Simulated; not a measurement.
`CCS[SiH2]C`. Charge 0, multiplicity 1. The structure was optimised at the PBE0-D4/def2-TZVP level. It is one conformer, not always the lowest.

```xyz
15

C     0.381   -0.238   -2.409
C    -0.253   -1.197   -1.425
S    -1.248   -0.382   -0.129
Si    0.286    0.360    1.150
C    -0.537    1.008    2.693
H    -0.377    0.384   -2.890
H     0.917   -0.791   -3.186
H     1.093    0.427   -1.917
H    -0.955   -1.864   -1.929
H     0.496   -1.828   -0.940
H     1.078    1.440    0.497
H     1.232   -0.753    1.454
H    -1.235    1.812    2.449
H     0.212    1.406    3.382
H    -1.089    0.215    3.201
```

What is the dipole moment at ωB97M-V/def2-TZVPP? (An estimate is asked.)

Computed: 0.85 D, with components (0.83, -0.13, -0.13) D in this frame, pointing from negative to positive charge.

And with PBE, r2SCAN, B3LYP? (Estimate.)

Computed: PBE 0.79 D, r2SCAN 0.88 D, B3LYP 0.86 D.

Give the Mulliken charges with ωB97M-V, PBE, r2SCAN in def2-TZVPP. (Best estimate.)

The program gave:
```csv
atom,ωB97M-V,PBE,r2SCAN
C1,-0.27,-0.23,-0.13
C2,-0.21,-0.09,0.01
S3,-0.20,-0.23,-0.27
Si4,0.27,0.29,0.38
C5,-0.45,-0.38,-0.31
H6,0.11,0.08,0.05
H7,0.10,0.08,0.04
H8,0.10,0.08,0.05
H9,0.13,0.10,0.06
H10,0.13,0.10,0.06
H11,-0.04,-0.07,-0.09
H12,-0.04,-0.07,-0.09
H13,0.13,0.12,0.08
H14,0.12,0.11,0.07
H15,0.13,0.12,0.09
```

B3LYP here is the variant with VWN-RPA as its local correlation; programs differ in this.

Wall times of runs on this molecule (15 atoms): PBE0-D4/def2-TZVPP single point, 3.5 s; wB97M-V/def2-TZVPP single point, 4.2 s; PBE0-D4/def2-TZVP relaxation, 19 s. They ran on one NVIDIA H100 GPU, with 2 threads of AMD EPYC 7R13. The hosts and some GPUs were shared, so the times are rough. The program was a development build.
